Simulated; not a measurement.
The numbers below are computed, except where a source is named.
Species: the krypton ion Kr3+. Configuration: [Ar] 3d10 4s2 4p3. Code: a radial shooting solver on a logarithmic mesh with Libxc functionals. Model: Dirac Kohn-Sham, exchange-only LDA, spin-unpolarised, spherical densities, finite nucleus; open shells fill j = l - 1/2 first; Fermi nuclear charge, rms radius 4.1884 fm.

Normalised radial functions P(r) = r R(r) (large component), r in bohr:

```
   r/bohr * 3d3/2, o 4p1/2 (the largest magnitude, 1.31, reaches the edge; | marks zero, & curves that meet)
 0.003079                             &
 0.004557                             &
 0.006744                             &
 0.009981                             &
  0.01489                             *o
  0.02204                             *o
  0.03261                             * o
  0.04865                             |*  o
    0.072                             |  * o
   0.1066                             |    o*
   0.1577                             |  o         *
   0.2352                          o  |                    *
   0.3482                    o        |                          *
   0.5152                       o     |                         *
   0.7686                             |    o            *
    1.138                             |       *       o
    1.684                             | *              o
    2.491                             *        o
    3.717                             * o
    5.501                             &
```

3d3/2: eigenvalue -120.55 eV, 0 radial nodes, <r> = 0.552 bohr, 90 % of the charge inside 0.905 bohr. 4p1/2: eigenvalue -42.558 eV, 2 radial nodes at r = 0.191, 0.659 bohr, <r> = 1.65 bohr, 90 % of the charge inside 2.45 bohr.

Run time: the run behind this took 0.1 s on one thread (processor not recorded).
